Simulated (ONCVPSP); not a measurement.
**Which change was made? (Np, ONCV)**

```json
{
 "Element": "neptunium",
 "Generator": "ONCVPSP 4.0.1",
 "Type": "optimised norm-conserving Vanderbilt (ONCV)",
 "Functional": "PBEsol",
 "Relativity": "scalar-relativistic",
 "Frozen core": "[Xe] 4f14 5d10",
 "Valence charge": "15",
 "Reference configuration": "5f4 6s2 6p6 6d2 7s1",
 "Partial waves": "6s+7s: rc 2.55 bohr, ncon 3, nbas 7, qcut 4.3 1/bohr, 2 projectors; 6p: rc 2.00 bohr, ncon 4, nbas 8, qcut 4 1/bohr, 2 projectors, debl 1.1 Ha; 6d: rc 3.30 bohr, ncon 3, nbas 7, qcut 3.9 1/bohr, 2 projectors, debl 1.8 Ha; 5f: rc 1.35 bohr, ncon 4, nbas 7, qcut 8.1 1/bohr, 2 projectors, debl 0.5 Ha",
 "Local potential": "polynomial inside 1.05 bohr (lpopt 5, dvloc0 1 Ha)",
 "Core correction": "Teter function, parameters optimised by the program"
}
```

Cutoffs, loose and tight: the cutoffs (Ha) at which the residual kinetic energy of the hardest occupied pseudo-wave falls to 1 and 0.1 mHa per electron. They do not see the model core or the augmentation charge, which bear on the density cutoff. Test errors are all-electron minus pseudo excitation energies from the reference, over the configurations 5f4 6s2 6p6 6d1 7s2; 5f4 6s2 6p6 6d1 7s1; 5f4 6s2 6p6 6d1 7s0; 5f4 6s2 6p6 6d1 7s0 7p1; variants that change the core or the reference have their own tests.

The base gives: outcome: generated; cutoff, loose: 102 Ha; cutoff, tight: 118 Ha; bound ghosts: s, p; GHOST(+) flags above zero: d, f; largest test error (meV): -7.6.

(1) After one change the result is: outcome: generated; cutoff, loose: 35 Ha; cutoff, tight: 69 Ha; bound ghosts: s, d; GHOST(+) flags above zero: p; largest test error (meV): -5.4. Which change was it?
A. all radii but the core radius scaled by about 0.78 (s 1.98, p 1.56, d 2.56, f 1.06 bohr); local potential polynomial inside 0.82 bohr (lpopt 5, dvloc0 1 Ha)
B. all radii but the core radius scaled by about 0.85 (s 2.16, p 1.70, d 2.80, f 1.14 bohr); local potential polynomial inside 0.90 bohr (lpopt 5, dvloc0 1 Ha)
C. all radii but the core radius scaled by about 1.24 (s 3.16, p 2.48, d 4.08, f 1.68 bohr); local potential polynomial inside 1.30 bohr (lpopt 5, dvloc0 1 Ha)

Answers

(1) C. The others give: all radii but the core radius scaled by about 0.78 (s 1.98, p 1.56, d 2.56, f 1.06 bohr); local potential polynomial inside 0.82 bohr (lpopt 5, dvloc0 1 Ha) → outcome: generated; cutoff, loose: 168 Ha; cutoff, tight: 191 Ha; bound ghosts: s, p, d, f; GHOST(+) flags above zero: s; largest test error (meV): -7.5 | all radii but the core radius scaled by about 0.85 (s 2.16, p 1.70, d 2.80, f 1.14 bohr); local potential polynomial inside 0.90 bohr (lpopt 5, dvloc0 1 Ha) → outcome: generated; cutoff, loose: 146 Ha; cutoff, tight: 167 Ha; bound ghosts: s, p, d; GHOST(+) flags above zero: s, f; largest test error (meV): -7.8.

Timing: 4 timed runs behind this took 16 to 17 s of wall time each, on one thread (processor not recorded).
